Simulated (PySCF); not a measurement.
Si(H)(F)(vinyl)(OH) (C2H5FOSi), SMILES C=C[SiH](O)F. Heavy atoms are numbered as in [SiH:1]([OH:2])([F:3])[CH:4]=[CH2:5]. Hydrogens are named by the atom that carries them.

The structure is a stationary point at PBE0-D3(BJ)/def2-SVP. The structure was generated by enumeration, and PubChem lists no compound with its InChIKey, so it may never have been made. Other conformers were not sampled.

All values below come from PBE0/def2-TZVP (PySCF).

ESP charges are fitted to the potential on shells at 1.4 to 2.0 van der Waals radii. Atomic charges (e), one atom of each kind:

| atom | meta-Löwdin | IAO | Löwdin | ESP fit |
|---|---|---|---|---|
| Si1 (SiH) | 1.25 | 1.41 | 0.08 | 0.75 |
| O2 (OH) | -0.74 | -0.79 | -0.11 | -0.67 |
| F3 | -0.52 | -0.55 | -0.01 | -0.29 |
| C4 (CH) | -0.41 | -0.50 | -0.31 | -0.42 |
| C5 (CH2) | -0.20 | -0.26 | -0.19 | -0.27 |
| H on Si1 | -0.12 | -0.16 | -0.03 | -0.07 |
| H on O2 | 0.36 | 0.37 | 0.18 | 0.44 |
| H on C4 | 0.13 | 0.16 | 0.14 | 0.20 |
| H on C5 | 0.13 | 0.15 | 0.12 | 0.17 |

**Question.** Give the Mayer and Wiberg (Löwdin basis) orders of the bonds. (Estimate from the structure and the level; the computed values follow.)

**Answer.** 
```
bond    Mayer  Wiberg
------  -----  ------
Si1–O2   1.21    1.69
Si1–F3   1.07    1.65
Si1–C4   0.99    1.10
C4–C5    1.92    2.21
```
